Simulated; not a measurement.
Reactions of CH$_{6}$ClNSi, SMILES `N[SiH2]CCl`.

Calculated with an electronic-structure code (gas phase, PBE0-D4/def2-TZVP geometries, no zero-point term in ΔE). CCSD(T)/CBS adds triple-zeta CCSD(T) − MP2 to the extrapolated MP2 energy (def2 sets, frozen cores). This one scheme is used for every species. Functionals use def2-TZVPP. def2 core potentials past Kr. For Ge, Se, Te outer-core shells are correlated without core-valence functions, which leaves a few kJ/mol of doubt a bond. Scalar relativity is left out up to krypton. Each species was taken in one conformer, which may not be the lowest.

```csv
reaction,MP2/CBS(def2) (kJ/mol),ωB97M-V (kJ/mol),r2SCAN-D4 (kJ/mol)
`N[SiH2]CCl` + `C#[C][GeH3]` → `ClC[SiH2][GeH3]` + `C#CN`,121,106,95
`N[SiH2]CCl` + H₂Te → `ClC[SiH2][TeH]` + NH₃,-24,-8,-14
`N[SiH2]CCl` + H₂Se → `ClC[SiH2][SeH]` + NH₃,-21,-11,-16
`N[SiH2]CCl` + ethanol → `CCO[SiH2]N` + `CCl`,-115,-113,-113
`N[SiH2]CCl` + H₂Se → `N[SiH2]C[SeH]` + HCl,-34,-25,-26
`N[SiH2]CCl` + `F[CH2][GeH3]` → `F[CH]([GeH3])CCl` + `N[SiH3]`,25,26,25
`N[SiH2]CCl` + `[SiH3][SeH]` → `N[SiH2][Se][SiH3]` + `CCl`,-87,-77,-82
`N[SiH2]CCl` + `N[SiH](S)Cl` → `N[SiH2]S[SiH](N)Cl` + `CCl`,-86,-80,-84
`N[SiH2]CCl` + `N[SiH](N)F` → `N[SiH2]N[SiH](N)F` + `CCl`,-76,-75,-75
`N[SiH2]CCl` + `BNC` → `BN(C)[SiH2]N` + `CCl`,-53,-50,-49
```

Give the CCSD(T)/CBS values in the same order. (Best estimate.)

Computed: 114, -17, -17, -113, -30, 24, -81, -80, -75, -51 kJ/mol.

Largest T1 diagnostic: 0.012, for `C#[C][GeH3]`.

Wall-clock times of runs on species here (2 to 14 atoms): PBE0-D4/def2-TZVPP single point (25 runs), 0.2 to 6.5 s each on 2 to 4 threads, plus one NVIDIA H100 GPU for 2 of the runs; PBE0-D4/def2-TZVP vibrational analysis (15 runs), 1.5 s to 2 min each on 2 to 4 threads. They ran on various AMD EPYC, Arm Neoverse and Intel Xeon processors (where recorded). Some hosts and some GPUs were shared, so the times are rough. The program was a development build.
